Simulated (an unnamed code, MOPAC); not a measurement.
Species: SbBr2, charge 1, multiplicity 1. SMILES: [Br][Sb+][Br]
Geometry: optimised at B3LYP-D3(BJ)/def2-TZVP (unnamed code).

Wanted: vertical ionisation energy to the doublet, in eV. Set-up: no dispersion term unless named; UHF or UKS for open shells; STO-3G and 3-21G all-electron and non-relativistic; spin-orbit terms left out; each state is the SCF solution reached for its charge and spin; def2 sets with scalar-relativistic core potentials past Kr. Ab initio and DFT rows: single points at B3LYP-D3(BJ) geometries (unnamed code). Semi-empirical rows: differences of heats of formation at the shared geometry for vertical values. The spin state of an ion or metal species was assumed, not searched.

```
species            coefficient  E at B3LYP/STO-3G (unnamed code), Eh  E at PBE0/def2-TZVPD (unnamed code), Eh  heat of formation at MNDO (MOPAC), kcal/mol
-----------------  -----------  ------------------------------  ---------------------------------  -------------------------------------------
charge 2, doublet           +1                    -11344.73647                        -5387.17038                                       591.16
charge 1, singlet           -1                    -11345.25729                        -5387.75883                                       218.53
```

 1 Eh = 27.2114 eV and 1 eV = 23.0605 kcal/mol.

Compute it at each level from the table.


- B3LYP/STO-3G: the sum of coefficient times E is 0.52082 Eh, or 14.172 eV. Result: 14.17 eV.
- PBE0/def2-TZVPD: the sum of coefficient times E is 0.58845 Eh, or 16.013 eV. Result: 16.01 eV.
- MNDO: the sum of coefficient times heat of formation is 372.63 kcal/mol, or 16.16 eV. The MNDO doublet is a symmetry-broken solution: its two Br atoms carry unequal charges (0.43 and 0.11 e), though the geometry makes them equivalent.
